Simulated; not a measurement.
Species: Po V. Configuration: [Hg] (the NIST ground configuration).

All-electron calculation, scalar-relativistic Kohn-Sham, PBE, spin-polarised, spherical densities, finite nucleus; Fermi nuclear charge, rms radius 5.5628 fm. Program: a radial shooting solver on a logarithmic mesh with Libxc functionals.

Energy parts (hartree):
| part | energy |
|---|---|
| total | -22182.2697 |
| kinetic | 25231.1955 |
| electron-nucleus | -55377.4468 |
| Hartree | 8365.4950 |
| exchange-correlation | -401.5133 |

Orbitals (lengths in bohr, moments of r in powers of bohr):
| orbital | occ. | eigenvalue (hartree) | <r^4> | <r^2> | <r> |
|---|---|---|---|---|---|
| 1s | 2 | -3426.948 | 3.136e-07 | 0.0003356 | 0.01554 |
| 2s | 2 | -619.8027 | 0.00004479 | 0.005075 | 0.06539 |
| 2p | 6 | -529.1468 | 0.00003776 | 0.004359 | 0.05968 |
| 3s | 2 | -151.5744 | 0.001599 | 0.03258 | 0.1687 |
| 3p | 6 | -125.7500 | 0.001804 | 0.03395 | 0.1711 |
| 3d | 10 | -100.1536 | 0.001386 | 0.02815 | 0.1551 |
| 4s | 2 | -36.40556 | 0.03432 | 0.1545 | 0.3701 |
| 4p | 6 | -27.94136 | 0.04631 | 0.1775 | 0.3954 |
| 4d | 10 | -18.37236 | 0.06123 | 0.1978 | 0.4142 |
| 4f | 14 | -7.86851 | 0.09126 | 0.2189 | 0.4289 |
| 5s | 2 | -7.80812 | 0.7658 | 0.7327 | 0.8092 |
| 5p | 6 | -5.39667 | 1.324 | 0.9510 | 0.9194 |
| 5d | 10 | -2.70061 | 3.718 | 1.529 | 1.156 |
| 6s | 2 | -1.97816 | 22.24 | 3.953 | 1.884 |

The highest occupied level is 6s at -53.828 eV. For comparison, the ionisation energy in NIST's Atomic Spectra Database is 57 eV (theoretical). In exact Kohn-Sham theory the highest level is minus the ionisation energy, but local and semilocal functionals leave it too shallow, through self-interaction and a potential that decays too fast; potentials with the right tail come closer. Summed over all electrons, <r^2> = 37.37 bohr^2, which gives a Langevin (diamagnetic) susceptibility term of -29.6 x 10^-6 cm^3/mol. The density falls to 0.001 e/bohr^3 at r = 3.28 bohr.

Beside tabulated values, note that scalar-relativistic runs lack spin-orbit coupling.

The calculation behind this needed 0.28 s (wall time) on one thread (processor not recorded).
